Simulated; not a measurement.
# A geometry optimisation of CH7BSiSn with PBE0-D3(BJ)/def2-SVP

The starting geometry of this gas-phase singlet was optimised with GFN2-xTB.

```xyz
11

C    -0.0713   -1.7740   -0.6594
B     0.1280   -1.0959   -2.0013
Si    0.1290   -0.1873    0.4939
Sn    1.9373    1.1771   -0.7755
H    -0.7568   -0.7052   -2.6614
H     1.2409   -0.8295   -2.3486
H     3.2078    0.1292   -0.0489
H    -1.0296   -2.2430   -0.4644
H     0.7235   -2.4399   -0.3379
H    -1.2423    0.3785    0.5419
H     0.2461   -0.8158    1.8266
```

Q: Predict what it relaxes into with PBE0-D3(BJ)/def2-SVP.

A: A new bond forms, giving a structure with H6 bridging B2 and Sn4, given below by its coordinates. Distances that change by over a tenth: B2–Sn4 (3.15 → 2.58 Å), Sn4–H6 (2.64 → 2.13 Å). Contacts that close: B2–Si3 (2.66 → 2.17 Å).

The energy falls by 0.46 eV over 15 steps:

```json
{"step": "1", "E − E(last) (eV)": "0.462"}
{"step": "3", "E − E(last) (eV)": "0.158"}
{"step": "4", "E − E(last) (eV)": "0.083"}
{"step": "6", "E − E(last) (eV)": "0.025"}
{"step": "7", "E − E(last) (eV)": "0.009"}
{"step": "9", "E − E(last) (eV)": "0.001"}
{"step": "10", "E − E(last) (eV)": "0.000"}
{"step": "12", "E − E(last) (eV)": "0.000"}
{"step": "13", "E − E(last) (eV)": "0.000"}
{"step": "15", "E − E(last) (eV)": "0.000"}
```

Final geometry (Å):

```xyz
11

C    -0.1299   -1.9576   -0.6513
B     0.2789   -0.9059   -1.6989
Si   -0.0650   -0.3131    0.3637
Sn    1.8003    1.0883   -1.1121
H    -0.5390   -0.3261   -2.3746
H     1.4870   -0.8037   -2.0354
H     2.9092    0.0575   -0.1631
H    -1.1236   -2.4154   -0.7115
H     0.6383   -2.6271   -0.2450
H    -1.4032    0.3114    0.5448
H     0.6598   -0.5139    1.6482
```

Frequencies at the end are all real (lowest 134 cm⁻¹). Atoms past krypton carry core potentials, without spin–orbit terms. Run with an electronic-structure code, 36 s on 2 threads of Arm Neoverse V2 (shared host).
